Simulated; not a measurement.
Reactions of `F[SiH](F)O[SiH2]Cl`.

Computed with an electronic-structure code on PBE0-D4/def2-TZVP structures; ΔE is electronic, products minus reactants. CBS: MP2 limit from def2 TZ/QZ plus the TZ coupled-cluster correction, frozen cores. This one scheme is used for every species, atoms too. For atomizations the MP2-based limit and the directly extrapolated one differ by several kJ/mol either way, and by 10 to 25 for some Ge, Se and Sn compounds, so smaller differences from it don't rank the levels. Functionals use def2-TZVPP. No spin–orbit coupling; open shells (•) take unrestricted orbitals. Spin–orbit coupling would lower the free atoms: a little for Cl, F, O, Si. Each species was taken in one conformer, which may not be the lowest.

| reaction | CCSD(T)/CBS(def2) (eV) |
| --- | --- |
| `F[SiH](F)O[SiH2]Cl` + H₂O → `O[SiH2]O[SiH](F)F` + HCl | ? |
| `F[SiH](F)O[SiH2]Cl` + H₂S → `F[SiH](F)O[SiH2]S` + HCl | 0.43 |
| `F[SiH](F)O[SiH2]Cl` + `S[Si](Cl)(Cl)Cl` → `Cl[SiH2]S[Si](Cl)(Cl)Cl` + `O[SiH](F)F` | ? |
| `F[SiH](F)O[SiH2]Cl` + H₂ → `F[SiH2]O[SiH2]Cl` + H–F | 1.46 |
| `F[SiH](F)O[SiH2]Cl` + `N=C=O` → `O=C=N[SiH2]Cl` + `O[SiH](F)F` | 0.23 |
| `F[SiH](F)O[SiH2]Cl` → Cl• + 2 F• + 3 H• + O• + 2 Si• | 36.85 |
| `F[SiH](F)O[SiH2]Cl` + H–F → `F[SiH2]O[SiH](F)F` + HCl | -0.46 |
| `F[SiH](F)O[SiH2]Cl` → `O[SiH](F)F` + `[SiH]Cl` | 3.24 |

**Question.** Fill in the missing values. (Best estimate.)

**Answer.** The calculation gave: `F[SiH](F)O[SiH2]Cl` + H₂O → `O[SiH2]O[SiH](F)F` + HCl: -0.02 eV; `F[SiH](F)O[SiH2]Cl` + `S[Si](Cl)(Cl)Cl` → `Cl[SiH2]S[Si](Cl)(Cl)Cl` + `O[SiH](F)F`: +0.52 eV.

Largest T1 diagnostic: 0.018, for `N=C=O`.

Wall times of runs on species here (2 to 10 atoms): PBE0-D4/def2-TZVPP single point (16 runs), 0.05 to 5.5 s each on 2 to 4 threads, plus one NVIDIA H100 GPU for one of the runs; PBE0-D4/def2-TZVP relaxation (16 runs), 0.15 s to 2.7 min each on 2 to 4 threads, plus one NVIDIA H100 GPU for one of the runs. They ran on various AMD EPYC, Arm Neoverse and Intel Xeon processors (where recorded). Some hosts and some GPUs were shared, and the program was a development build.
